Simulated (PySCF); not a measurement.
Family: adamantane-like sesquioxide and sesquichalcogenide cages. All species are isolated molecules in the gas phase. Each species was relaxed from one start; no search for lower structures was made at this level. Multiplicities of some members were assumed. In the def2 sets, heavy atoms carry core potentials.

The HOMO from two functionals at the same geometries (B3LYP-D3(BJ)/def2-SVP), both in PySCF: PBE-D3(BJ)/def2-SVP and B3LYP-D3(BJ)/def2-SVP. B3LYP has the VWN-RPA correlation part, as in Gaussian. 

```csv
species,PBE-D3(BJ)/def2-SVP (eV),B3LYP-D3(BJ)/def2-SVP (eV)
Al4O6,-6.27,-7.62
B4O6,-7.20,-8.70
P4O6,-6.92,-7.97
Sc4O6,-4.97,-6.18
```

Over these rows, drawn at random from the members with no instability flagged (it was tested for open shells, ions and some series alone), PBE minus B3LYP-D3(BJ): mean +1.28 eV, from +1.05 eV to +1.50 eV.
